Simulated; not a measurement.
Nudged elastic band run: C₂H₇FSi

Input file:

```yaml
crystal:
  periodic: [false, false, false]
  atoms:
    - { symbol: Si, position_ang: [0.12003, 0.003648, 0.005752] }
    - { symbol: F, position_ang: [0.236684, -0.105629, 1.618286] }
    - { symbol: H, position_ang: [1.510853, 0.107753, -0.524243] }
    - { symbol: C, position_ang: [-0.849658, 1.542363, -0.422761] }
    - { symbol: H, position_ang: [-1.876815, 1.486869, -0.044946] }
    - { symbol: H, position_ang: [-0.383201, 2.438363, 0.000705] }
    - { symbol: H, position_ang: [-0.898965, 1.673815, -1.510349] }
    - { symbol: C, position_ang: [-0.703264, -1.543628, -0.641998] }
    - { symbol: H, position_ang: [-1.709254, -1.664022, -0.224102] }
    - { symbol: H, position_ang: [-0.797247, -1.499739, -1.734417] }
    - { symbol: H, position_ang: [-0.124663, -2.439892, -0.392327] }
basis:
  gaussian: { orbitals: "6-31G*" }
hamiltonian:
  xc: pbe0
neb:
  order_check: false
  images: 4
  f_tol: 0.05
  max_iterations: 60
  climbing: false
  final_atoms:
    - { symbol: Si, position_ang: [0.26487214, 0.02598406, -0.97383043] }
    - { symbol: F, position_ang: [1.1863453, 0.0729922, 1.10270965] }
    - { symbol: H, position_ang: [1.99339791, 0.08949198, 0.60888562] }
    - { symbol: C, position_ang: [-0.96855283, 1.43925138, -0.61240132] }
    - { symbol: H, position_ang: [-1.76162063, 1.40712481, -1.37466726] }
    - { symbol: H, position_ang: [-1.4610668, 1.32969691, 0.36207704] }
    - { symbol: H, position_ang: [-0.50594402, 2.42960634, -0.66529072] }
    - { symbol: C, position_ang: [-0.86807755, -1.4673753, -0.60863403] }
    - { symbol: H, position_ang: [-1.50284981, -1.33626045, 0.27611058] }
    - { symbol: H, position_ang: [-1.54127792, -1.58589475, -1.47200795] }
    - { symbol: H, position_ang: [-0.31072579, -2.40471618, -0.5133512] }
  initial_path:
    images:
      - { positions_ang: [[0.12003, 0.003648, 0.005752], [0.236684, -0.105629, 1.618286], [1.510853, 0.107753, -0.524243], [-0.849658, 1.542363, -0.422761], [-1.876815, 1.486869, -0.044946], [-0.383201, 2.438363, 0.000705], [-0.898965, 1.673815, -1.510349], [-0.703264, -1.543628, -0.641998], [-1.709254, -1.664022, -0.224102], [-0.797247, -1.499739, -1.734417], [-0.124663, -2.439892, -0.392327]] }
      - { positions_ang: [[0.07289236, 0.00209711, 0.00220598], [0.54642387, -0.06468251, 1.561138], [1.55584959, 0.06528943, -0.17291312], [-0.86392054, 1.53584414, -0.49975326], [-1.90166783, 1.40064165, -0.36853262], [-0.57530906, 2.38629763, 0.06927405], [-0.69190316, 1.76694202, -1.51743037], [-0.7738188, -1.53646164, -0.63534575], [-1.57474917, -1.8149141, -0.04452959], [-1.13634243, -1.39262228, -1.59014504], [-0.13295484, -2.34853047, -0.67436827]] }
      - { positions_ang: [[0.02575472, 0.00054622, -0.00134004], [0.85616373, -0.02373601, 1.50399001], [1.60084617, 0.02282587, 0.17841676], [-0.87818307, 1.52932528, -0.57674552], [-1.92652067, 1.31441431, -0.69211925], [-0.76741711, 2.33423227, 0.13784309], [-0.48484131, 1.86006905, -1.52451175], [-0.84437359, -1.52929528, -0.62869349], [-1.44024435, -1.9658062, 0.13504282], [-1.47543785, -1.28550555, -1.44587309], [-0.14124667, -2.25716895, -0.95640955]] }
      - { positions_ang: [[0.05472315, 0.00501343, -0.19725653], [1.04609599, 0.01198823, 1.40087474], [1.69735516, 0.01917367, 0.40504248], [-0.90196204, 1.50870295, -0.61467358], [-1.90348179, 1.29846547, -0.9580635], [-0.98299027, 2.11249905, 0.2101175], [-0.40623712, 2.01122731, -1.35550009], [-0.8773363, -1.51404474, -0.6220207], [-1.39896351, -1.90025389, 0.23508534], [-1.62424404, -1.3027367, -1.39339128], [-0.17845923, -2.25013378, -0.98061439]] }
      - { positions_ang: [[0.15979765, 0.01549875, -0.58554348], [1.11622065, 0.04249021, 1.2517922], [1.84537654, 0.05433282, 0.50696405], [-0.93525744, 1.47397717, -0.61353745], [-1.83255121, 1.35279514, -1.16636538], [-1.22202854, 1.72109798, 0.28609727], [-0.45609057, 2.22041683, -1.0103954], [-0.87270693, -1.49071002, -0.61532736], [-1.45090666, -1.61825717, 0.25559796], [-1.58276098, -1.44431573, -1.43269961], [-0.24459251, -2.32742498, -0.74698279]] }
      - { positions_ang: [[0.26487214, 0.02598406, -0.97383043], [1.1863453, 0.0729922, 1.10270965], [1.99339791, 0.08949198, 0.60888562], [-0.96855283, 1.43925138, -0.61240132], [-1.76162063, 1.40712481, -1.37466726], [-1.4610668, 1.32969691, 0.36207704], [-0.50594402, 2.42960634, -0.66529072], [-0.86807755, -1.4673753, -0.60863403], [-1.50284981, -1.33626045, 0.27611058], [-1.54127792, -1.58589475, -1.47200795], [-0.31072579, -2.40471618, -0.5133512]] }
```

Command:

```bash
$ dft run input.yaml --threads 1 --pin off --max-ram 2048MiB --backend cpu --events-out ev --progress --plain --runs-dir out
```

Output, in part (warnings, iteration lines, the closing report on the highest movable image, with atoms numbered from 0):

```
NEB end point (image 0): max|allowed force component| = 2.537e-2 eV/Å (the criterion of neb.relax_end_points is 1.000e-2)
NEB end point (image 5): max|allowed force component| = 2.039e-2 eV/Å (the criterion of neb.relax_end_points is 1.000e-2)
NEB iter   1: max|band force component| = 5.348e0 eV/Å  barrier→ = 4.9711 eV  barrier← = 1.1893 eV  Δτ_max = 0.2000 Å  (148 SCF iters)
NEB iter   2: max|band force component| = 2.234e0 eV/Å  barrier→ = 3.9960 eV  barrier← = 0.2142 eV  Δτ_max = 0.2000 Å  (106 SCF iters)
NEB iter   3: max|band force component| = 2.620e0 eV/Å  barrier→ = 3.8924 eV  barrier← = 0.1105 eV  Δτ_max = 0.0994 Å  (104 SCF iters)
NEB iter   4: max|band force component| = 2.096e0 eV/Å  barrier→ = 3.8621 eV  barrier← = 0.0802 eV  Δτ_max = 0.2000 Å  (103 SCF iters)
NEB iter   5: max|band force component| = 1.534e0 eV/Å  barrier→ = 3.8207 eV  barrier← = 0.0389 eV  Δτ_max = 0.1985 Å  (104 SCF iters)
NEB iter   6: max|band force component| = 1.193e0 eV/Å  barrier→ = 3.8171 eV  barrier← = 0.0353 eV  Δτ_max = 0.1090 Å  (100 SCF iters)
NEB iter   7: max|band force component| = 1.756e-1 eV/Å  barrier→ = 3.8053 eV  barrier← = 0.0235 eV  Δτ_max = 0.0402 Å  (94 SCF iters)
NEB iter   8: max|band force component| = 6.329e-2 eV/Å  barrier→ = 3.8031 eV  barrier← = 0.0213 eV  Δτ_max = 0.1537 Å  (96 SCF iters)
NEB iter   9: max|band force component| = 2.767e-1 eV/Å  barrier→ = 3.8124 eV  barrier← = 0.0306 eV  Δτ_max = 0.0746 Å  (98 SCF iters)
NEB iter  10: max|band force component| = 7.411e-2 eV/Å  barrier→ = 3.8014 eV  barrier← = 0.0196 eV  Δτ_max = 0.0599 Å  (95 SCF iters)
NEB iter  11: max|band force component| = 1.168e-1 eV/Å  barrier→ = 3.8023 eV  barrier← = 0.0205 eV  Δτ_max = 0.0300 Å  (95 SCF iters)
NEB iter  12: max|band force component| = 2.058e-2 eV/Å  barrier→ = 3.8008 eV  barrier← = 0.0189 eV  Δτ_max = 0.0000 Å  (190 SCF iters)
Total energy: -12771.99937283 eV, -469.3623197795 hartree
Atom 0 at     0.299786     0.031497    -0.936630 Å, force     0.000774    -0.001570    -0.003028 eV/Å
Atom 1 at     1.088076     0.003090     1.244456 Å, force    -0.005893     0.001916    -0.011345 eV/Å
Atom 2 at     1.903645     0.017528     0.764233 Å, force     0.007371    -0.000397    -0.001700 eV/Å
Atom 3 at    -0.945578     1.454564    -0.641476 Å, force     0.001733     0.000158     0.005999 eV/Å
Atom 4 at    -1.962335     1.204182    -0.969468 Å, force     0.004460     0.005633    -0.009522 eV/Å
Atom 5 at    -0.996847     1.645640     0.440543 Å, force    -0.011459    -0.006910    -0.005976 eV/Å
Atom 6 at    -0.638273     2.389258    -1.121861 Å, force     0.002849    -0.001940     0.011458 eV/Å
Atom 7 at    -0.862768    -1.459300    -0.676595 Å, force    -0.000677     0.002171     0.014422 eV/Å
Atom 8 at    -1.557087    -1.325206     0.162392 Å, force     0.000242    -0.000797    -0.000537 eV/Å
Atom 9 at    -1.477073    -1.555903    -1.585635 Å, force    -0.000055     0.001244    -0.000555 eV/Å
Atom 10 at    -0.327045    -2.405449    -0.550359 Å, force     0.000656     0.000492     0.000785 eV/Å
Dipole moment:     0.034905    -0.002545     0.153691 e Å
```

It converged. Neighbouring images differ by up to 2.4 eV, so the band resolves the path poorly. No image climbed, so the highest image needn't sit at the top of the path. The orbitals stay closed-shell, which can raise the energy where a bond breaks towards radicals; this wasn't checked here.

Final band (atoms are numbered from 1 in the order of the input):

| image | path coordinate (Å) | energy (eV) | Si1–F2 (Å) | Si1–H3 (Å) | F2–H3 (Å) |
| --- | --- | --- | --- | --- | --- |
| 0 | 0.00 | 0.00 | 1.62 | 1.49 | 2.50 |
| 1 | 0.95 | 0.03 | 1.62 | 1.49 | 2.50 |
| 2 | 1.90 | 0.18 | 1.62 | 1.49 | 2.39 |
| 3 | 2.85 | 2.57 | 1.73 | 1.60 | 1.68 |
| 4 | 3.80 | 3.80 | 2.32 | 2.34 | 0.95 |
| 5 | 4.75 | 3.78 | 2.27 | 2.34 | 0.95 |

Time of the run: 3.3 min on 1 thread of AMD EPYC 7R43 64-Core Processor (Zen 3), with other jobs on the host, peak memory 0.17 GiB.
